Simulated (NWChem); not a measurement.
|  | SMILES | formula | geometry optimised at |
|---|---|---|---|
| A | [Ga]([F])([CH3])[CH3] | C2H6FGa | PBE-D3(BJ)/def2-SVP |
| B | PB | BPH4 | PBE0/def2-SVP |
| C | OB1CCC1 | C3H7BO | PBE-D3(BJ)/def2-SVP |
| D | C(=C(/F)Cl)(/C)F | C3H3ClF2 | PBE0/def2-SVP |

Rank by dipole moment, lowest first, as NWChem gives it at PBE/6-31G*. Flexible species stand in one conformer each, which need not be the lowest.

B (0.97 D), C (1.45 D), D (1.74 D), A (2.53 D)
